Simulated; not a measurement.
A set of 12 reactions (atomization), with CCSD(T)/CBS values in kJ/mol:

| reaction | ΔE |
| --- | --- |
| `[SH][In][Cl]`• → Cl• + H• + In• + S• | 928.6 |
| `C/[C]([GeH3])=[N]\[Ga]([CH3])[CH3]` → 4 C• + Ga• + Ge• + 12 H• + N• | 6778.8 |
| `SC1NBO1` → B• + C• + 4 H• + N• + O• + S• | 3474.0 |
| `ClC1([TeH])CC1` → 3 C• + Cl• + 5 H• + Te• | 3574.2 |
| `C[Si](O)(F)[SiH3]` → C• + F• + 7 H• + O• + 2 Si• | 4369.1 |
| `CBO[SiH2][SiH3]` → B• + C• + 9 H• + O• + 2 Si• | 4941.6 |
| `C[S][Sn][F]` → C• + F• + 3 H• + S• + Sn• | 2414.5 |
| `C=C(N)CBr` → Br• + 3 C• + 6 H• + N• | 4200.5 |
| `C[Se][SiH](O)F` → C• + F• + 5 H• + O• + Se• + Si• | 3723.9 |
| `[BH3-][PH3+]` → B• + 6 H• + P• | 2292.1 |
| `FC1(F)OC1(F)F` → 2 C• + 4 F• + O• | 2932.8 |
| `CO[Si](F)(F)F` → C• + 3 F• + 3 H• + O• + Si• | 3929.5 |

Computed with an electronic-structure code on PBE0-D4/def2-TZVP structures; ΔE is electronic, products minus reactants. CCSD(T)/CBS adds triple-zeta CCSD(T) − MP2 to the extrapolated MP2 energy (def2 sets, frozen cores). This one scheme is used for every species, atoms too. DFT in def2-TZVPP. B3LYP here is the variant with VWN-RPA as its local correlation; programs differ in this. No spin–orbit coupling; open shells (•) take unrestricted orbitals. Spin–orbit coupling would lower the free atoms: a little for B, C, Cl, F, O, S, Si; clearly for Br, Ga, Ge, Se; strongly for In, Sn, Te. Elements past krypton have def2 core potentials. For Br, Ga, Ge, In, Se, Sn, Te outer-core shells are correlated without core-valence functions, so the limit isn't a true one: a few kJ/mol of doubt a bond, and 10 to 20 or more in all where bonds break to atoms. Scalar relativity is left out up to krypton. One conformer a species, not always the lowest.

(1) Give the mean, mean absolute and largest difference (level minus CCSD(T)/CBS, kJ/mol) for: PBE0-D4, B3LYP-D4, ωB97X-V, B2PLYP, r2SCAN, B3LYP, HF/def2-TZVPP, MP2/def2-TZVPP, CCSD/def2-TZVPP, CCSD(T)/def2-TZVPP, MP2/def2-QZVPP, SCS-MP2/def2-QZVPP, HF/CBS(def2), MP2/CBS(def2). (An estimate is asked.)

The largest T1 diagnostic in the set is 0.018, for `[SH][In][Cl]`• (customary mark 0.045).

CCSD(T)/CBS is a level of theory with its own doubt, and the functionals carry their triple-zeta basis error, so these figures describe this set and don't rank the functionals.

Answers

(1) Computed: 
```json
{"level": "PBE0-D4", "mean": "-2.7", "mean absolute": "33.5", "largest": "-68.1"}
{"level": "B3LYP-D4", "mean": "-12.4", "mean absolute": "24.3", "largest": "-55.4"}
{"level": "ωB97X-V", "mean": "9.4", "mean absolute": "16.4", "largest": "34.8"}
{"level": "B2PLYP", "mean": "-48.2", "mean absolute": "48.2", "largest": "-82.4"}
{"level": "r2SCAN", "mean": "4.7", "mean absolute": "16.8", "largest": "51.0"}
{"level": "B3LYP", "mean": "-47.5", "mean absolute": "50.8", "largest": "-84.8"}
{"level": "HF/def2-TZVPP", "mean": "-1018.1", "mean absolute": "1018.1", "largest": "-1844.2"}
{"level": "MP2/def2-TZVPP", "mean": "-31.0", "mean absolute": "51.2", "largest": "95.0"}
{"level": "CCSD/def2-TZVPP", "mean": "-158.8", "mean absolute": "158.8", "largest": "-239.6"}
{"level": "CCSD(T)/def2-TZVPP", "mean": "-100.3", "mean absolute": "100.3", "largest": "-141.3"}
{"level": "MP2/def2-QZVPP", "mean": "28.7", "mean absolute": "41.4", "largest": "151.3"}
{"level": "SCS-MP2/def2-QZVPP", "mean": "7.8", "mean absolute": "14.4", "largest": "38.8"}
{"level": "HF/CBS(def2)", "mean": "-1010.9", "mean absolute": "1010.9", "largest": "-1839.5"}
{"level": "MP2/CBS(def2)", "mean": "69.2", "mean absolute": "74.3", "largest": "189.9"}
```

Wall times of runs on species here (4 to 19 atoms): PBE0-D4/def2-TZVPP single point (12 runs), 1.3 to 5.5 s each on 2 to 4 threads, plus one NVIDIA H100 GPU for one of the runs; B3LYP-D4/def2-TZVPP single point (12 runs), 1.9 to 8.5 s each on 2 to 4 threads, plus one NVIDIA H100 GPU for one of the runs; CCSD(T)/def2-QZVPP single point, 8.5 s on one NVIDIA H100 GPU, with 2 threads; MP2/def2-QZVPP single point (11 runs), 8.5 to 51 s each on 2 to 4 threads, plus one NVIDIA H100 GPU for one of the runs; PBE0-D4/def2-TZVP vibrational analysis (9 runs), 30 s to 4.1 min each on 2 to 4 threads; CCSD(T)/def2-TZVPP single point (12 runs), 3.4 s to 18 min each on 2 to 4 threads, plus one NVIDIA H100 GPU for 2 of the runs. They ran on various AMD EPYC, Arm Neoverse and Intel Xeon processors (where recorded). Some hosts and some GPUs were shared, so the times are rough. The program was a development build.
